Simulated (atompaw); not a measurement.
**Pseudopotential generation for Am: PAW (atompaw), LDA (PW92), scalar-relativistic.**

atompaw 4.2.0.5 was run on this input:

```
Am 95
LDA-PW scalarrelativistic loggrid 2001 logderivrange -6 5 276
7 7 6 5 0 0
7 1 0
6 2 0
5 3 7
0 0 0
c
c
c
c
c
v
v
c
c
c
c
v
v
c
c
c
v
c
c
2
2.90 2.35 1.90 2.15
n
n
y
2.6
n
custom rrkj vanderbiltortho sinc
3 -0.5 troulliermartins
1.90
2.90
2.20
2.90
2.90
2.90
PWSCFOUT
UPFDX 0.0125d0 UPFXMIN -7.d0 UPFZMESH 95.d0
END
```

Command:

```bash
atompaw < Am.input > Am.log
```

Resulting log (summary file):

```
[... start of the log left out ...]
   Valence                  :    -1018.56675984937078

 PAW parameters:
       lmax =            2
         rc =    2.9030389248227224
        irc =         1524
   rc_shape =    2.3565140428373694
    rc_vloc =    1.9128751106996951
    rc_core =    2.1528674834799109
   Vloc: Norm-conserving Troullier-Martins with l= 3;e=  -5.0000E-01
   Projector type: RRKJ pseudization + Vanderbilt ortho.
   Sinc^2 compensation charge shape zeroed at   2.3565E+00

 Number of basis functions     6
 No.   n  nodes  l      Energy         Cp coeff         Occ
  1    6    5    0   -0.3753894E+01  0.4034378E-01  0.2000000E+01
  2    7    6    0   -0.2989584E+00  0.4746369E+01  0.2000000E+01
  3    6    4    1   -0.1692632E+01 -0.2762230E+01  0.6000000E+01
  4    7    5    1   -0.7344597E-01 -0.9125217E+01  0.0000000E+00
  5    6    3    2   -0.9922413E-01 -0.1378375E+02  0.0000000E+00
  6  999    4    2    0.2600000E+01 -0.3387138E+00  0.0000000E+00

 Eigenvalues of overlap operator (in the basis of projectors):
    1       -1.79797047E+00
    2       -3.67931678E-01
    3        1.85858579E-01
    4        3.03965082E+01
    5        3.06427084E+01
    6        8.00302895E+01

The overlap operator has at least one negative eigenvalue!
It might be not positive definite...
Program is stopping.
This probably means that your projectors are too similar
or that your PAW basis is incomplete.
Advice: try to change your input parameters (f.i. : reference energies).
```

The run stopped because the overlap operator built from these waves and projectors is not positive definite.

The run took about 43 s on one core of a shared server CPU.
